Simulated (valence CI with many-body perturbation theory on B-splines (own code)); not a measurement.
## Which ion has this spectrum?

A relativistic CI+MBPT calculation for an atom or ion with 33 electrons gives these levels (× 10³ cm⁻¹):

| J | Parity | E | g |
| --- | --- | --- | --- |
| 3/2 | odd | 0.00 | 1.33 |
| 3/2 | even | 2023.1 | 0.78 |
| 5/2 | even | 2897.5 | 1.19 |
| 3/2 | odd | 3886.3 | 1.46 |
| 5/2 | odd | 3949.4 | 1.19 |
| 1/2 | odd | 4036.2 | 0.65 |
| 5/2 | odd | 5091.9 | 0.85 |
| 5/2 | even | 5296.7 | 1.46 |
| 7/2 | odd | 5363.2 | 1.13 |
| 1/2 | even | 5487.4 | 2.02 |
| 3/2 | even | 5502.1 | 1.18 |
| 5/2 | even | 5893.9 | 0.96 |
| 3/2 | even | 5906.0 | 0.89 |
| 1/2 | even | 5906.1 | 0.19 |

The energies are calculated, and their last digits are not significant.

(1) Which is it?
A. Fm67+
B. Es66+
C. No69+
D. Cf65+

Answers

(1) A. Fm67+, ground level (4s^2 4p1/2^2 4p3/2) J=3/2.

Timing: the calculation behind this took 5 min of wall time on one thread of Arm Neoverse V2. The host was shared with other jobs.
